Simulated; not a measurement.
Reactions of C₄H₆O, SMILES `CC1(O)C=C1`.

Isolated molecules relaxed with PBE0-D4/def2-TZVP; ΔE leaves out vibrations. CCSD(T)/CBS is the MP2 limit (def2-TZVPP, def2-QZVPP) plus CCSD(T) − MP2 in def2-TZVPP, frozen cores. This one scheme is used for every species, atoms too. Open shells (•) are unrestricted, without spin–orbit coupling. Spin–orbit coupling would lower the free atoms: a little for C, O. def2 core potentials past Kr. For Sn outer-core shells are correlated without core-valence functions, so the limit isn't a true one: a few kJ/mol of doubt a bond, and 10 to 20 or more in all where bonds break to atoms. Each species was taken in one conformer, which may not be the lowest.

Order these by ΔE at CCSD(T)/CBS, lowest first. (Best estimate.)
A. `CC1(O)C=C1` → `[CH2]` (triplet) + `OC1C=C1`
B. `CC1(O)C=C1` + H₂ → `CC1C=C1` + H₂O
C. `CC1(O)C=C1` + H₂ → `OC1C=C1` + CH₄
D. `CC1(O)C=C1` + `[F][SnH]([SH])[Cl]` → `C[S][SnH]([F])[Cl]` + `OC1C=C1`
E. `CC1(O)C=C1` + H–F → `CC1(F)C=C1` + H₂O
F. `CC1(O)C=C1` → 4 C• + 6 H• + O•
G. `CC1(O)C=C1` + `N[SiH](S)Cl` → `CN[SiH](S)Cl` + `OC1C=C1`
H. `CC1(O)C=C1` + H–F → `OC1(F)C=C1` + CH₄

B (-17.3 kcal/mol), C (-11.8 kcal/mol), E (-2.4 kcal/mol), H (+3.6 kcal/mol), D (+6.4 kcal/mol), G (+13.3 kcal/mol), A (+108.4 kcal/mol), F (+1082.6 kcal/mol).

Largest T1 diagnostic: 0.013, for `[F][SnH]([SH])[Cl]`.

Wall-clock times of runs on species here (2 to 11 atoms): CCSD(T)/def2-QZVPP single point (5 runs), 0.15 to 5.5 s each on 2 threads; PBE0-D4/def2-TZVP vibrational analysis (13 runs), 0.15 s to 3.4 min each on 2 to 4 threads. They ran on various AMD EPYC, Arm Neoverse and Intel Xeon processors (where recorded). Some hosts were shared with other jobs. The program was a development build.
